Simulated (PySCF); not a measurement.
## Unknown compound

The spectra below were simulated for a compound C₅H₅F₃O₂.

1H NMR (400 MHz, computed): δ 7.10 (m, 1H), 6.62 (m, 1H), 4.04 (s, 3H).

13C{1H} NMR (computed): δ 171.6 (C), 142.4 (CH), 136.6 (CH), 131.8 (C), 54.7 (CH3).

Averaged over atoms made equivalent by symmetry, fast rotation or ring inversion, isolated molecule, no relativistic terms, a single conformation. Coordinates at the GFN2-xTB level; PBE0/pcSseg-1 with gauge-including orbitals; PySCF 2.14.0 with density-fitted response routines.

Scale: 1H (σ = 31.72 ppm) and 13C (σ = 186.93 ppm) vs TMS (reference shieldings calculated alike).

Q: Which candidate is it?
A. C=C(C(=O)OC)C(F)(F)F
B. FC(F)OC1=COC[C@H]1F
C. C[C@@H]1OC(=O)[C@H]1C(F)(F)F
D. C=COC(=O)CC(F)(F)F
E. COC(=O)/C=C/C(F)(F)F
F. O=CCOCC(F)=C(F)F

A: E. 

- The formula gives 2 degrees of unsaturation (no ring in the answer).
- 5 carbon signals for 5 carbons: no two carbons are equivalent.
- Carbon types of the structure: 2 × C, 2 × CH, 1 × CH3, which accounts for all hydrogens.
- δC 171.6: ester carbonyl carbon; lone-pair donation from the attached heteroatom keeps it upfield of a ketone carbonyl.
- δC 142.4: β carbon of a C=C–C=O unit; conjugation with the carbonyl draws π density from the β position.
- δC 136.6: α carbon of a C=C–C=O unit; the olefinic region.
- δC 131.8: CF3 carbon; 3 electronegative neighbours deshield it.
- δC 54.7: methyl carbon bonded to O; deshielded by the electronegative neighbour.

The others: C[C@@H]1OC(=O)[C@H]1C(F)(F)F has carbons computed at 163.7, 132.5, 70.1, 66.2, 22.1; C=COC(=O)CC(F)(F)F would give 4 signals for carbon-bound and other non-exchanging H, not 3; C=C(C(=O)OC)C(F)(F)F has carbons computed at 168.6, 142.2, 140.0, 131.1, 54.1, with a different DEPT pattern; O=CCOCC(F)=C(F)F has carbons computed at 204.6, 168.7, 140.5, 78.7, 66.7, with a different DEPT pattern; FC(F)OC1=COC[C@H]1F would give 5 signals for carbon-bound and other non-exchanging H, not 3.

Splittings by 19F in the carbon and heteronuclear signals aren't shown, as no couplings were computed. Shifts are as computed. Against solution values, carbons near 30 ppm lie about +3 ppm off and those near 130 ppm about +5 ppm. Of 1211 compounds with measured shifts, 218 miss one by over three times the rms of a fit or turn the order of signals round; such compounds aren't used in these exercises. Multiplicities follow the n + 1 count of equivalent neighbours, as no J values were calculated; m marks all less simple cases, F and P coupling included.

Run times: 6 timed runs behind this (PBE0/pcSseg-1 NMR shielding; inputs of 15 atoms) took 24 to 34 s of wall time each (median 31 s), on one thread of Arm Neoverse V1 or Arm Neoverse V2 (where recorded). Some hosts were shared with other jobs, which can slow a run.
